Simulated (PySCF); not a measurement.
`CN(C(=C)Br)C`, C$_{4}$H$_{8}$BrN: coupling constants with relativity

Cartesian coordinates in Å; atom numbers follow the order of the lines, from 1:
```xyz
14

C     1.831    0.864   -0.457
C     0.736    0.101   -0.319
Br    0.941   -1.794   -0.520
N    -0.524    0.508    0.051
C    -1.688    0.010   -0.645
C    -0.648    1.853    0.554
H     1.762    1.952   -0.408
H     2.809    0.414   -0.614
H    -1.562   -1.056   -0.875
H    -1.874    0.550   -1.594
H    -2.574    0.122   -0.003
H    -0.586    2.623   -0.242
H     0.145    2.052    1.289
H    -1.623    1.960    1.053
```

Level of theory for the indirect couplings: PBE0/pcJ-1 (dyall-v2z on Br), no solvent, finite nuclei, PBE0-D3(BJ)/def2-SVP geometry (PySCF integrals, density fitting).

Non-relativistic values:
```json
{"coupling": "1J(79Br,13C)", "atoms": "Br3 – C2", "J (Hz)": "-150.4"}
{"coupling": "2J(79Br,13C)", "atoms": "Br3 – C1", "J (Hz)": "14.7"}
{"coupling": "2J(79Br,15N)", "atoms": "Br3 – N4", "J (Hz)": "-6.0"}
{"coupling": "3J(79Br,13C)", "atoms": "Br3 – C5/C6", "J (Hz)": "-0.2"}
{"coupling": "3J(79Br,1H)", "atoms": "Br3 – H7", "J (Hz)": "18.4"}
{"coupling": "3J(79Br,1H)", "atoms": "Br3 – H8", "J (Hz)": "4.3"}
{"coupling": "4J(79Br,1H)", "atoms": "Br3 – H9/H10/H11/H12/H13/H14", "J (Hz)": "0.5"}
```

What do two-component X2C with spin–orbit coupling give?

Answers


```tsv
coupling	atoms	with spin–orbit (Hz)
1J(79Br,13C)	Br3 – C2	-161.3
2J(79Br,13C)	Br3 – C1	14.2
2J(79Br,15N)	Br3 – N4	-5.6
3J(79Br,13C)	Br3 – C5/C6	-0.6
3J(79Br,1H)	Br3 – H7	19.2
3J(79Br,1H)	Br3 – H8	4.4
4J(79Br,1H)	Br3 – H9/H10/H11/H12/H13/H14	0.7
```

The largest listed coupling, 1J(79Br,13C), ends at 1.07 times its non-relativistic value. Equivalent partners are averaged, as under fast rotation. In the static structure 3J(79Br,13C) spreads over 2.3, -3.6 Hz. In the static structure 4J(79Br,1H) spreads over -3.0, 0.3, 2.7, 4.1, 1.0, -1.1 Hz. Couplings to strongly quadrupolar nuclei (79Br) are seldom resolved in solution.

Run times: of two timed runs behind this (inputs of 14 atoms), the shorter took 79 s of wall time and the longer 1.9 min, on one thread of Intel Xeon 6975P-C. The hosts were shared with other jobs, which can slow a run.
